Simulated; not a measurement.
Calculated with an electronic-structure code (gas phase, PBE0-D4/def2-TZVP geometries, no zero-point term in ΔE). CCSD(T)/CBS is the MP2 limit (def2-TZVPP, def2-QZVPP) plus CCSD(T) − MP2 in def2-TZVPP, frozen cores. Functionals use def2-TZVPP. B3LYP here is the variant with VWN-RPA as its local correlation; programs differ in this. def2 core potentials past Kr. For Sn outer-core shells are correlated without core-valence functions, which leaves a few kJ/mol of doubt a bond. One conformer a species, not always the lowest.

`[OH][AlH][NH][SiH3]` + `C[CH](O)[SnH3]` → `O[CH]([SiH3])[SnH3]` + `C[NH][AlH][OH]`  (redistribution)

Task: Is it downhill or uphill in electronic energy at CCSD(T)/CBS, and by how much? (Estimate.)

Result: Computed: Uphill: ΔE = +116.7 kJ/mol.

Task: What do these levels give: PBE-D4, PBE0-D4, B3LYP-D4, CCSD/def2-TZVPP, CCSD(T)/def2-TZVPP, MP2/def2-QZVPP? (Estimate.)

Result: Computed: PBE-D4 102.1, PBE0-D4 109.4, B3LYP-D4 111.2, CCSD/def2-TZVPP 119.8, CCSD(T)/def2-TZVPP 118.0, MP2/def2-QZVPP 121.9 kJ/mol.

Largest T1 diagnostic among the species: 0.013.

From PBE to PBE0 (25 % exact exchange), in def2-TZVPP and without D4, ΔE moves by +7.3 kJ/mol. In def2-TZVPP, CCSD(T) changes the Hartree–Fock value by −9.5 kJ/mol (the triples alone add −1.8 kJ/mol) and MP2 changes it by −5.0 kJ/mol.

Wall-clock times of runs on species here (10 to 12 atoms): PBE-D4/def2-TZVPP single point (4 runs), 2.1 to 3 s each; CCSD(T)/def2-TZVPP single point (4 runs), 59 s to 4.7 min each. They ran on 2 to 4 threads of various Arm Neoverse and Intel Xeon processors. The hosts were shared with other jobs. The program was a development build.
